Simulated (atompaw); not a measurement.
**PBE PAW (atompaw) dataset for I, scalar-relativistic all-electron reference.**

iodine, PAW, made with atompaw 4.2.0.5 (PBE, scalar-relativistic). Core [Ar] 3d10, reference 4s2 4p6 4d10 5s2 5p5. Waves: 4s (bound): rc 1.10 bohr; 5s (bound): rc 1.35 bohr; 4p (bound): rc 0.90 bohr; 5p (bound): rc 1.40 bohr; 4d (bound): rc 1.30 bohr; 4d channel at -1.2 Ry: rc 1.30 bohr. Local part: troulliermartins scheme with l = 3 at 0 Ry, radius 1.25 bohr. Core correction: smooth core density matched at 1.35 bohr. Augmentation charge: sinc compensation charge, radius 1.35 bohr; PAW radius 1.40 bohr; waves and projectors: custom polynom vanderbiltortho.

All-electron outer shells of the reference configuration (PBE, scalar-relativistic, ld1.x):

```json
{"shell": "3p", "level (eV)": "-859.35", "outermost node (bohr)": "0.13", "outermost maximum (bohr)": "0.28"}
{"shell": "3d", "level (eV)": "-605.97", "outermost node (bohr)": "–", "outermost maximum (bohr)": "0.23"}
{"shell": "4s", "level (eV)": "-180.60", "outermost node (bohr)": "0.37", "outermost maximum (bohr)": "0.68"}
{"shell": "4p", "level (eV)": "-127.57", "outermost node (bohr)": "0.37", "outermost maximum (bohr)": "0.72"}
{"shell": "4d", "level (eV)": "-50.28", "outermost node (bohr)": "0.35", "outermost maximum (bohr)": "0.78"}
{"shell": "5s", "level (eV)": "-17.41", "outermost node (bohr)": "0.88", "outermost maximum (bohr)": "1.70"}
{"shell": "5p", "level (eV)": "-7.09", "outermost node (bohr)": "0.96", "outermost maximum (bohr)": "2.02"}
```

Question: Does the generator finish with these settings?

Answer: Yes, a potential is produced.

Question: Estimate the cutoffs (Ry, on a coarse ladder) from which the occupation-weighted sum of valence levels, in a spherical-Bessel basis at the reference potential, stays within 10 and 1 mRy of its value at 400 Ry.

Answer: 110 Ry and 180 Ry.

Question: What does a ghost test show?

Answer: No extra level below or beside the all-electron valence levels (s, p, d, f tested).

Question: Is the overlap operator S = 1 + Σ q|β⟩⟨β| positive definite (Bessel basis up to 400 Ry)?

Answer: Yes: its lowest eigenvalue is 0.58 (s channel).

The atompaw run behind this needed 6.2 s (wall time) on one thread (processor not recorded).
